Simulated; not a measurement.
All-electron atom: Db IX in [Hg] 5f11 6p5.75 6d0.25 (fractional occupations, a model configuration).

All-electron calculation, Dirac Kohn-Sham, BLYP, spin-unpolarised, spherical densities, point nucleus; open shells fill j = l - 1/2 first. Program: a radial shooting solver on a logarithmic mesh with Libxc functionals.

Energy parts (eV):
part                       energy
total                 -1082416.08
kinetic                1466670.42
electron-nucleus      -2914110.38
Hartree                 381768.30
exchange-correlation    -16744.43

Orbitals (lengths in bohr, moments of r in powers of bohr; r(max) is where P^2 peaks; r(90%) holds 90 % of the orbital's charge):
| orbital | occ. | eigenvalue (eV) | <1/r> | r(90%) | <r^2> | r(max) | small-component weight |
|---|---|---|---|---|---|---|---|
| 1s1/2 | 2 | -161950.9 | 162.0 | 0.0208 | 0.0001742 | 0.006165 | 1.76e-01 |
| 2s1/2 | 2 | -32009.23 | 42.32 | 0.0727 | 0.002509 | 0.03895 | 4.28e-02 |
| 2p1/2 | 2 | -30961.69 | 42.04 | 0.0621 | 0.001671 | 0.02651 | 4.29e-02 |
| 2p3/2 | 4 | -23366.86 | 26.61 | 0.0784 | 0.002825 | 0.03734 | 3.38e-02 |
| 3s1/2 | 2 | -8499.463 | 15.02 | 0.177 | 0.01643 | 0.1112 | 1.49e-02 |
| 3p1/2 | 2 | -8030.675 | 14.86 | 0.169 | 0.01456 | 0.1021 | 1.49e-02 |
| 3p3/2 | 4 | -6220.804 | 10.74 | 0.199 | 0.02056 | 0.1232 | 1.22e-02 |
| 3d3/2 | 4 | -5533.299 | 10.65 | 0.177 | 0.01516 | 0.09370 | 1.21e-02 |
| 3d5/2 | 6 | -5201.471 | 9.960 | 0.185 | 0.01671 | 0.09904 | 1.15e-02 |
| 4s1/2 | 2 | -2420.651 | 6.410 | 0.367 | 0.07440 | 0.2464 | 5.69e-03 |
| 4p1/2 | 2 | -2203.109 | 6.276 | 0.367 | 0.07309 | 0.2415 | 5.57e-03 |
| 4p3/2 | 4 | -1700.877 | 4.873 | 0.423 | 0.09801 | 0.2809 | 4.54e-03 |
| 4d3/2 | 4 | -1373.411 | 4.704 | 0.423 | 0.09429 | 0.2671 | 4.32e-03 |
| 4d5/2 | 6 | -1287.478 | 4.460 | 0.438 | 0.1016 | 0.2776 | 4.09e-03 |
| 4f5/2 | 6 | -856.3261 | 4.234 | 0.425 | 0.08951 | 0.2294 | 3.75e-03 |
| 4f7/2 | 8 | -831.7703 | 4.143 | 0.432 | 0.09280 | 0.2339 | 3.65e-03 |
| 5s1/2 | 2 | -673.9972 | 2.936 | 0.724 | 0.2956 | 0.4961 | 2.06e-03 |
| 5p1/2 | 2 | -581.9051 | 2.815 | 0.748 | 0.3119 | 0.5043 | 1.95e-03 |
| 5p3/2 | 4 | -445.0064 | 2.276 | 0.863 | 0.4161 | 0.5804 | 1.55e-03 |
| 5d3/2 | 4 | -313.6895 | 2.069 | 0.943 | 0.4838 | 0.6068 | 1.32e-03 |
| 5d5/2 | 6 | -293.5264 | 1.970 | 0.981 | 0.5225 | 0.6293 | 1.24e-03 |
| 6s1/2 | 2 | -196.1448 | 1.300 | 1.49 | 1.253 | 1.001 | 5.91e-04 |
| 6p1/2 | 2 | -164.7810 | 1.196 | 1.61 | 1.445 | 1.061 | 5.13e-04 |
| 5f5/2 | 6 | -142.6333 | 1.574 | 1.25 | 0.7918 | 0.7023 | 8.31e-04 |
| 5f7/2 | 5 | -138.8318 | 1.538 | 1.28 | 0.8254 | 0.7156 | 8.01e-04 |
| 6p3/2 | 3.75 | -136.1295 | 0.9875 | 1.86 | 1.950 | 1.235 | 3.88e-04 |
| 6d3/2 | 0.25 | -97.3061 | 0.8145 | 2.25 | 2.781 | 1.443 | 2.74e-04 |
| 6d5/2 | 0 | -94.0136 | 0.7831 | 2.32 | 2.979 | 1.498 | 2.58e-04 |
| 7s1/2 | 0 | -85.8256 | 0.6311 | 2.89 | 4.840 | 2.032 | 1.84e-04 |
| 7p1/2 | 0 | -75.2609 | 0.5810 | 3.14 | 5.685 | 2.211 | 1.62e-04 |
| 7p3/2 | 0 | -67.0552 | 0.5155 | 3.47 | 7.034 | 2.501 | 1.39e-04 |
| 6f5/2 | 0 | -58.2562 | 0.5555 | 3.25 | 5.817 | 2.119 | 1.45e-04 |
| 6f7/2 | 0 | -57.7500 | 0.5501 | 3.28 | 5.944 | 2.149 | 1.43e-04 |
| 7d3/2 | 0 | -52.4452 | 0.4483 | 4.09 | 9.631 | 2.942 | 1.15e-04 |
| 7d5/2 | 0 | -51.2258 | 0.4385 | 4.18 | 10.07 | 3.015 | 1.12e-04 |

The highest occupied level is 6d3/2 at -97.306 eV. The density falls to 0.001 e/bohr^3 at r = 2.71 bohr. Summed over all electrons, <r^2> = 33.51 bohr^2, which gives a Langevin (diamagnetic) susceptibility term of -26.5 x 10^-6 cm^3/mol.

Run time: the run behind this took 0.27 s (wall time) on one thread (processor not recorded).
